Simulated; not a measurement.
Computed with an electronic-structure code on PBE0-D4/def2-TZVP structures; ΔE is electronic, products minus reactants. CBS: MP2 limit from def2 TZ/QZ plus the TZ coupled-cluster correction, frozen cores. Functionals use def2-TZVPP. B3LYP here is the variant with VWN-RPA as its local correlation; programs differ in this. One conformer a species, not always the lowest.

Reaction (formal exchange of groups at a B–C bond): `CC(S)BO` + `CC[NH][AlH2]` → `OB[NH][AlH2]` + `CCC(C)S`

`CC(S)BO`:

```xyz
12

C     1.186   -0.715    0.257
C    -0.128   -0.386   -0.429
S     0.233    0.785   -1.801
B    -1.171    0.456    0.397
O    -0.868    1.098    1.547
H     1.885   -1.210   -0.421
H     1.688    0.185    0.628
H     1.013   -1.384    1.105
H    -0.558   -1.288   -0.868
H    -1.026    0.910   -2.252
H    -2.297    0.579    0.001
H     0.042    0.969    1.835
```

`CC[NH][AlH2]`:

Z-matrix (Å, degrees):
```
C
C 1 1.519
H 1 1.093 2 111.1
H 1 1.093 2 110.7 3 -120.6
H 1 1.094 2 110.8 3 119.8
N 2 1.449 1 113.2 3 -179.6
H 2 1.099 1 109.2 3 -55.9
H 2 1.095 1 109.4 3 59.7
Al 6 1.768 2 128.5 1 -117.0
H 6 1.011 2 111.7 1 61.4
H 9 1.584 6 117.4 2 -0.8
H 9 1.584 6 117.7 2 179.3
```

`OB[NH][AlH2]`:

```xyz
9

O     1.756    0.772   -0.042
B     1.078   -0.065    0.795
N    -0.267   -0.482    0.561
Al   -1.344   -0.046   -0.798
H     1.250    1.061   -0.809
H     1.678   -0.445    1.761
H    -0.622   -1.102    1.276
H    -2.811   -0.625   -0.864
H    -0.717    0.931   -1.880
```

`CCC(C)S`:

Z-matrix (Å, degrees):
```
C
C 1 1.517
H 1 1.094 2 111.3
H 1 1.092 2 110.9 3 119.8
H 1 1.092 2 111.4 3 -120.7
C 2 1.522 1 114.9 3 54.7
H 2 1.097 1 109.3 3 -65.7
H 2 1.095 1 110.0 3 177.7
S 6 1.826 2 113.3 1 63.6
C 6 1.519 2 111.5 1 -176.3
H 6 1.094 2 109.4 1 -55.5
H 9 1.341 6 97.7 2 -66.9
H 10 1.091 6 111.5 2 177.3
H 10 1.094 6 110.8 2 -62.2
H 10 1.093 6 110.0 2 57.0
```

```tsv
level	ΔE (kJ/mol)
B3LYP-D4	-135.7
PBE0	-134.4
```

(1) What does CCSD(T)/CBS give? (An estimate is asked.)

Largest T1 diagnostic among the species: 0.012.

Answers

(1) Computed: -141.9 kJ/mol. The listed levels differ from it by 6.2, 7.5 kJ/mol.

From PBE to PBE0 (25 % exact exchange), in def2-TZVPP and without D4, ΔE moves by −6.7 kJ/mol.

CCSD(T)/CBS has its own doubt, a few kJ/mol and more with outer-core shells, so smaller differences from it don't rank the levels.

Wall-clock times of runs on species here (9 to 15 atoms): PBE0-D4/def2-TZVPP single point (4 runs), 2.9 to 4.5 s each; B3LYP-D4/def2-TZVPP single point (4 runs), 4.2 to 7.5 s each; PBE0-D4/def2-TZVP relaxation (4 runs), 24 to 39 s each; PBE0-D4/def2-TZVP vibrational analysis (3 runs), 1.8 to 4.3 min each; CCSD(T)/def2-TZVPP single point (4 runs), 60 s to 10 min each. They ran on 2 to 4 threads of various Arm Neoverse and Intel Xeon processors. The hosts were shared with other jobs. The program was a development build.
